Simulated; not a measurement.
The phosphorus ion P5+, configuration [He] 2s1 2p6 3s1 (not the ground configuration).

All-electron calculation, Dirac Kohn-Sham, relativistic LDA (MacDonald-Vosko exchange, VWN5 correlation), spin-unpolarised, spherical densities, finite nucleus; Fermi nuclear charge, rms radius 3.1889 fm. Program: a radial shooting solver on a logarithmic mesh with Libxc functionals.

Energy parts (eV):
total: -8909.274
kinetic: 8928.429
electron-nucleus: -20357.099
Hartree: 3032.462
exchange-correlation: -513.066

Orbitals (lengths in bohr, moments of r in powers of bohr):
| orbital | occ. | eigenvalue (eV) | <r> |
|---|---|---|---|
| 1s1/2 | 2 | -2182.310 | 0.1039 |
| 2s1/2 | 1 | -268.5373 | 0.5072 |
| 2p1/2 | 2 | -222.0775 | 0.4634 |
| 2p3/2 | 4 | -221.0886 | 0.4654 |
| 3s1/2 | 1 | -77.8788 | 1.464 |

The highest occupied level is 3s1/2 at -77.879 eV. The density falls to 0.001 e/bohr^3 at r = 2.59 bohr. Summed over all electrons, <r^2> = 4.381 bohr^2, which gives a Langevin (diamagnetic) susceptibility term of -3.47 x 10^-6 cm^3/mol.

Timing: the run behind this took 0.07 s (wall time) on one thread (processor not recorded).
